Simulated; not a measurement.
Ideal-gas functions of `[NH2][In]([F])[SH]` at 600 K and 1 bar, from a frequency run at PBE0-D4/def2-TZVP.

Molar mass 182.91 g/mol, point group C1 (symmetry number 1), electronic degeneracy 1, moments of inertia 99.102, 220.248, 318.653 u Å². Harmonic wavenumbers (cm⁻¹, unscaled): 90, 126, 129, 203, 260, 360, 449, 586, 628, 692, 807, 1552, 2708, 3560, 3664.

Use S(trans) = R[1.5 ln M + 2.5 ln T − 1.1517]; rotational temperatures θ = 24.2544 K / I; S(rot) = R[ln(√π/σ · √(T³/θAθBθC)) + 1.5]; for each mode x = 1.438777 ν̃/T, S = R[x/(eˣ − 1) − ln(1 − e⁻ˣ)] and H = RT x/(eˣ − 1); 1 cm⁻¹ = 0.0119627 kJ/mol; R = 8.31446 J/(mol·K).

Question: By hand: the entropy, in J/(mol·K).

Answer: Translation 188.4. Rotation: θ = 0.2447, 0.1101, 0.0761 K, giving 122.7. Vibration, mode by mode: 21.08, 18.30, 18.10, 14.38, 12.38, 9.79, 8.09, 6.14, 5.65, 5.00, 4.01, 0.97, 0.09, 0.02, 0.01, in all 124.0. Electronic 0.0. Sum 435.1 J/(mol·K).

Question: By hand: H − E and G − E in kJ/mol, counted from the electronic energy.

Answer: Zero-point energy ½ × 15814 × 0.0119627 = 94.6; thermal vibration 34.9; translation, rotation and pV give 4 RT = 20.0. H − E = 149.5 kJ/mol, and G − E = 149.5 − 600 × 435.1/1000 = -111.6 kJ/mol.

Vibration gives 28 % of the entropy, 57.5 J/(mol·K) of it from the modes under 150 cm⁻¹: soft modes count most, and the harmonic formula is weakest for them. The sum counts one conformer and one mirror image; others add a mixing term.

Wall times of runs on this molecule (7 atoms): PBE0-D4/def2-TZVP relaxation, 46 s; PBE0-D4/def2-TZVP vibrational analysis, 5.1 min. They ran on 2 threads (processor not recorded). The program was a development build.
